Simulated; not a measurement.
Results of a calculation; reference values are marked as such.
Species: Rf. Configuration: [Rn] 5f14 6d2 7s2. Code: a radial shooting solver on a logarithmic mesh with Libxc functionals. Model: scalar-relativistic Kohn-Sham, PBEsol, spin-polarised, spherical densities, point nucleus; open shells are filled with parallel spins first (spin-orbit coupling, left out, can overturn this in heavy ions); hard spherical wall at 8 bohr.

Local quantities along the radius. ELF = 1/(1 + alpha^2) is the electron localisation function; alpha = (tau - tau_W)/tau_unif compares the Pauli kinetic energy density with that of the uniform gas (summed over spins); 4 pi r^2 rho is in e/bohr. tau is taken from the large components.

r (bohr),ELF,alpha,4 pi r^2 rho
0.0008969,1.000,0.01716,39.64
0.001225,1.000,0.02152,55.38
0.001661,0.999,0.02806,74.80
0.002269,0.998,0.03910,98.33
0.003075,0.997,0.05830,122.6
0.0042,0.991,0.09705,144.4
0.005693,0.969,0.1792,156.7
0.007777,0.874,0.3794,155.2
0.01054,0.600,0.8158,142.8
0.0144,0.348,1.369,134.9
0.01952,0.412,1.195,152.1
0.02666,0.671,0.6994,192.7
0.03642,0.742,0.5893,212.2
0.04936,0.509,0.9817,184.7
0.06744,0.365,1.320,170.7
0.0914,0.642,0.7465,205.0
0.1249,0.616,0.7903,185.3
0.1692,0.327,1.433,137.7
0.2312,0.648,0.7368,158.2
0.3133,0.621,0.7819,118.8
0.428,0.294,1.551,61.60
0.5801,0.623,0.7785,59.32
0.7925,0.543,0.9174,41.97
1.074,0.469,1.064,23.34
1.467,0.489,1.022,11.45
2.005,0.305,1.508,4.394
2.717,0.283,1.592,1.929
3.712,0.456,1.091,0.9268
5.03,0.264,1.672,0.2805
6.872,0.016,7.750,0.02357

On this mesh the ELF has minima near r = 0.017, 0.067, 0.17, 0.43, 2.3 bohr, which separate the shells, and maxima near 0.036 (0.74), 0.11 (0.70), 0.27 (0.71), 0.68 (0.62), 1.3 (0.50), 3.7 (0.46).

Self-consistent cycle (total energy in hartree, residual of the potential): 1: -38512.47704, 2e+01; 2: -38518.23183, 9e+00; 3: -38516.83145, 2e+00; 4: -38515.97910, 2e-01; 5: -38515.99101, 6e-02; 6: -38515.99528, 9e-03; 7: -38515.99570, 8e-03; 8: -38515.99570, 4e-03; 9: -38515.99573, 8e-04; 10: -38515.99573, 5e-05; 11: -38515.99573, 1e-05; 12: -38515.99573, 5e-08; 13: -38515.99573, 1e-07; 14: -38515.99573, 3e-09.

Run time: the run behind this took 0.55 s of wall time on one thread of Arm Neoverse N1. The host was shared with other jobs.
